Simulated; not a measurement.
Reactions of H$_{8}$Si$_{2}$Sn (`[SiH3][SiH2][SnH3]`).

Program: an electronic-structure code. Geometries: PBE0-D4/def2-TZVP. ΔE: electronic, gas phase. CCSD(T)/CBS is the MP2 limit (def2-TZVPP, def2-QZVPP) plus CCSD(T) − MP2 in def2-TZVPP, frozen cores. This one scheme is used for every species. Double bonds are as drawn, so ΔE can hold a change between cis and trans. Functionals use def2-TZVPP. def2 core potentials past Kr. For Se, Sn, Te outer-core shells are correlated without core-valence functions, which leaves a few kJ/mol of doubt a bond. Scalar relativity is left out up to krypton. One conformer a species, not always the lowest.

```csv
reaction,MP2/CBS(def2) (eV),B2PLYP (eV),CCSD(T)/CBS(def2) (eV)
`[SiH3][SiH2][SnH3]` + `O/C=C/[SiH3]` → `O/C([SiH3])=C/[SiH3]` + `[SiH3][SnH3]`,0.24,0.27,0.28
`[SiH3][SiH2][SnH3]` + `CCB(F)S` → `C[CH2][SnH3]` + `FB(S)[SiH2][SiH3]`,0.83,0.82,0.81
`[SiH3][SiH2][SnH3]` + `C=NBC` → `C=NB[SiH3]` + `C[SiH2][SnH3]`,0.18,0.17,0.19
`[SiH3][SiH2][SnH3]` + `[CH3][Al]([OH])[OH]` → `[CH3][Al]([OH])[O][SiH3]` + `[SiH3][SnH3]`,-1.09,-1.13,-1.04
`[SiH3][SiH2][SnH3]` + `N[SiH3]` → `[SiH3][NH][SnH3]` + `[SiH3][SiH3]`,0.31,0.30,0.31
`[SiH3][SiH2][SnH3]` + `[TeH][C]1=[CH][AlH]1` → `[SiH3][SiH2][TeH]` + `[SnH3][C]1=[CH][AlH]1`,-0.31,-0.25,-0.29
`[SiH3][SiH2][SnH3]` + `F[CH2][AlH2]` → `FC[SiH2][SnH3]` + `[AlH2][SiH3]`,0.08,0.04,0.04
`[SiH3][SiH2][SnH3]` + `NC[SeH]` → `[SiH3]C[SeH]` + `N[SiH2][SnH3]`,-1.21,-1.09,-1.09
`[SiH3][SiH2][SnH3]` + `CO[SiH2]S` → `[SiH3][SiH2]O[SiH2]S` + `[CH3][SnH3]`,-1.63,-1.51,-1.54
`[SiH3][SiH2][SnH3]` + `COC(C)C` → `CC(C)O[SiH3]` + `C[SiH2][SnH3]`,-1.80,-1.68,-1.66
```

Largest T1 diagnostic: 0.017, for `C=NB[SiH3]`.

Wall times of runs on species here (7 to 15 atoms): PBE0-D4/def2-TZVPP single point (29 runs), 0.6 to 6 s each on 2 to 4 threads; PBE0-D4/def2-TZVP vibrational analysis (27 runs), 15 s to 4.1 min each on 2 to 4 threads, plus one NVIDIA H100 GPU for one of the runs. They ran on various AMD EPYC, Arm Neoverse and Intel Xeon processors (where recorded). Some hosts and some GPUs were shared, and the program was a development build.
